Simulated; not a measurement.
Harmonic frequencies (cm⁻¹) at PBE0-D4/def2-TZVP from the program: 105, 144, 151, 187, 243, 392, 408, 453, 502, 542, 560, 635, 730, 1033, 1545, 3556, 3640, 3674.

Each molecule was computed in one conformer, which needn't be the lowest.

(1) Which molecule is it?
A. `[OH][Nb]([F])([F])([F])[F]`
B. `[CH3][Nb](=[O])([OH])[F]`
C. `[NH2][Nb]([OH])([F])=[S]`
D. `[NH]=[Nb]([NH2])([Cl])[Cl]`

Answers

(1) D.

Wall times of runs on species here: PBE0-D4/def2-TZVP vibrational analysis (4 runs), 84 s to 1.8 min each. They ran on 4 threads of various Arm Neoverse and Intel Xeon processors. Shared hosts; development build.
